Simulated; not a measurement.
Q: Coulomb parameter of the 4f shell of neutral terbium in the model configuration [Xe] 4f7 6s2 6p2, as a second difference U = [E(n + 0.5) + E(n - 0.5) - 2 E(n)] / (0.5)^2 with all orbitals relaxed. "Bare": the charge of the atom changes with n. "Screened": the 6p shell takes up the change at fixed total charge, which measures U(4f,4f) + U(6p,6p) - 2 U(4f,6p). Calculated with a radial shooting solver on a logarithmic mesh with Libxc functionals: Dirac Kohn-Sham, PBE, spin-unpolarised, spherical densities, finite nucleus; open shells are shared between the two j in proportion to 2j + 1; Fermi nuclear charge, rms radius 5.06 fm. Estimate both.

A: U(bare) = 16.432 eV, U(screened by 6p) = 10.270 eV, against the Slater integral F0(4f,4f) = 31.843 eV with frozen orbitals. The step up makes a negative ion, whose loosely bound charge lowers the bare value.

Cost: 5 timed runs behind this took 0.2 to 0.22 s of wall time each (median 0.21 s), on one thread (processor not recorded).
